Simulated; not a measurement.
# Energy profile

The step: SiH₂ClF ([F][SiH2][Cl]) + CH₄ → CH₅ClSi ([CH3][SiH2][Cl]) + HF; bonds formed: Si1–C7, F2–H6; bonds broken: Si1–F2, H6–C7 (atoms numbered as in the saddle structure below).

| atom | x (Å) | y (Å) | z (Å) |
| --- | --- | --- | --- |
| Si1 | -0.8718 | 0.4898 | -0.0909 |
| F2 | -1.1936 | -1.3328 | -0.5335 |
| H3 | -1.2519 | 0.8394 | -1.4669 |
| H4 | -1.8004 | 0.3284 | 1.0369 |
| Cl5 | -0.0636 | 2.3713 | 0.4702 |
| H6 | -0.0169 | -1.0667 | -0.2214 |
| C7 | 1.0168 | -0.3804 | 0.1451 |
| H8 | 1.1929 | -0.1004 | 1.1809 |
| H9 | 1.5707 | 0.2527 | -0.5440 |
| H10 | 1.4180 | -1.4013 | 0.0237 |

Electronic energies by CCSD(T) at an estimated basis limit (MP2 extrapolated from triple and quadruple zeta, plus CCSD(T) − MP2 in triple zeta), on PBE0-D4/def2-TZVP structures; CH6ClFSi, closed shell; no counterpoise correction. Program: an electronic-structure code. Basis: def2-TZVPP and def2-QZVPP. Cores are frozen in the correlated methods. Extrapolation: Hartree–Fock as exp(−7.88 √X), correlation as X^−2.97.

**Question.** Give the profile in kcal/mol, counted from the separated reactants. (To be estimated.)

**Answer.** The calculation gives:
```json
{"point": "separated: SiH2ClF (linked as [F][SiH2][Cl]; Si1, F2, H3, H4, Cl5; singlet) + CH4 (H6, C7, H8, H9, H10; singlet)", "kcal/mol": "0.00"}
{"point": "start structure", "kcal/mol": "-0.77"}
{"point": "saddle", "kcal/mol": "68.49"}
{"point": "end structure", "kcal/mol": "31.03"}
{"point": "separated: CH5ClSi (linked as [CH3][SiH2][Cl]; Si1, H3, H4, Cl5, C7, H8, H9, H10; singlet) + HF (F2, H6; singlet)", "kcal/mol": "32.59"}
```

The T1 diagnostic stays at or below 0.011.

For scale, one of the runs: CCSD(T)/def2-TZVPP, 230 basis functions, launched by `dft run in.yaml --threads 3 --pin off --events-out ev --progress --plain --max-ram 6092MiB`. Hardware: 3 CPU threads of an Intel Xeon, shared host. Wall time 52 s; peak host memory 4.1 GiB.
